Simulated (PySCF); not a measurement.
Predicted microwave data (PBE0/pcSseg-1 in PySCF (dipole) on a GFN2-xTB geometry, gas phase) for one isomer of C5H9Cl3Si:

* Rotational constants: A = 1418, B = 463.1, C = 410.3 MHz
* Dipole components: |μa| = 0.93 D, |μb| = 0.34 D, |μc| = 1.32 D
* Inertial defect: -215.96 u·Å²
* κ: -0.90

Question: Which structure is it? (One computed conformer of each.)
A. `[Cl:1][CH:2]([Cl:3])[Si@H:4]([Cl:5])[CH2:6][CH:7]1[CH2:8][CH2:9]1` with Cl1–C2–Si4–Cl5 -171°, C2–Si4–C6–C7 -177°, Si4–C6–C7–C8 154°
B. `[CH3:1]/[C:2]([SiH3:3])=[C:4](/[Cl:5])[CH2:6][CH:7]([Cl:8])[Cl:9]` with C2–C4–C6–C7 111°, C4–C6–C7–Cl8 -62°

Answer: B. It is C/C([SiH3])=C(/Cl)CC(Cl)Cl, an asymmetric top, point group C1. The candidates at the same level (rigid rotor, commonest isotopes):

```csv
SMILES,A (MHz),B (MHz),C (MHz),μa (D),μb (D),μc (D),Δ (u·Å²),point group,rotor
C/C([SiH3])=C(/Cl)CC(Cl)Cl,1418,463.1,410.3,0.93,0.34,1.32,-215.96,C1,asymmetric top
ClC(Cl)[Si@H](Cl)CC1CC1,991.4,529.4,427.3,1.43,0.20,0.70,-281.63,C1,asymmetric top
```

`ClC(Cl)[Si@H](Cl)CC1CC1` has A 30 % too low. No structure here is proved a minimum.

Of two timed runs behind this (PBE0/pcSseg-1 NMR shielding; inputs of 18 atoms), the shorter needed 48 s of wall time and the longer 94 s, on one thread of Arm Neoverse N1 or Arm Neoverse V2. The hosts were shared with other jobs.
